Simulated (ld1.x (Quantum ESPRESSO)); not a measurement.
# Scattering properties, TM potential for americium

- Element: americium (Am)
- Generator: ld1.x (Quantum ESPRESSO) 7.5
- Type: norm-conserving Troullier–Martins (Kleinman–Bylander form)
- Functional: PBEsol
- Relativity: scalar-relativistic
- Frozen core: [Rn]
- Valence charge: 9
- Reference configuration: 5f6 6d0 7s0 7p0 (charge +3)
- Partial waves: 7p (bound, empty): rc 3.40 bohr; 6d (bound, empty): rc 2.35 bohr; 5f (bound): rc 1.60 bohr; 7s (bound, empty): rc 2.90 bohr
- Local potential: the s channel
- Core correction: a·sin(br)/r model core, default radius (core density twice the valence density)

The phase is arctan(r·u′/u) with u = r·R(r), unwrapped; energies in Ry, scanned from -4 to 5 Ry. A pole is an energy at which the radial function vanishes at the test radius. The pseudo phase is shifted by a multiple of π to meet the all-electron one at the reference energy, and phase errors are pseudo minus all-electron; the curves can meet again beyond the range given. Levels narrower than the energy grid can be missing from the lists of poles.

For each channel, where are the poles, and over which energies does the pseudopotential scatter like the atom?

```csv
channel,radius (bohr),reference energy (Ry),"poles, all-electron","poles, pseudo",unbroken range about the reference energy with phases within 0.05 rad,phase error 1 Ry above the reference energy (rad)
s,3.68,-1.67,"-0.88, 3.98","-0.91, 2.12",below 0.0,-0.012
p,3.68,-1.20,"-3.56, 0.33","0.02, 4.04",-3.4 to 0.0,-0.040
d,3.68,-1.68,"-1.43, 2.21","-1.43, 2.88",below -0.4,+0.020
f,3.68,-2.17,"-2.16, 0.79, 4.98","-2.16, 1.87",below -1.1,+0.045
```

Phases in the f channel:

```tsv
E (Ry)	all-electron	pseudo
-4.00	1.415	1.415
-3.76	1.408	1.409
-3.52	1.401	1.401
-3.28	1.392	1.393
-3.04	1.381	1.382
-2.80	1.367	1.369
-2.56	1.348	1.351
-2.32	1.305	1.309
-2.08	-1.758	-1.753
-1.84	-1.822	-1.813
-1.60	-1.864	-1.849
-1.36	-1.919	-1.892
-1.12	-2.004	-1.952
-0.88	-2.163	-2.044
-0.64	-2.543	-2.207
-0.40	-3.461	-2.547
-0.16	-4.182	-3.249
0.08	-4.455	-3.946
0.32	-4.583	-4.284
0.56	-4.659	-4.446
0.80	-4.714	-4.538
1.04	-4.759	-4.598
1.28	-4.802	-4.641
1.52	-4.849	-4.674
1.76	-4.907	-4.701
2.00	-4.995	-4.725
2.24	-5.159	-4.746
2.48	-5.590	-4.767
2.72	-6.683	-4.787
2.96	-7.335	-4.810
3.20	-7.555	-4.835
3.44	-7.657	-4.866
3.68	-7.717	-4.905
3.92	-7.757	-4.960
4.16	-7.786	-5.047
4.40	-7.810	-5.208
4.64	-7.830	-5.581
4.88	-7.847	-6.448
```

Run time: the calculation behind this took 4.6 s of wall time on one thread (processor not recorded).
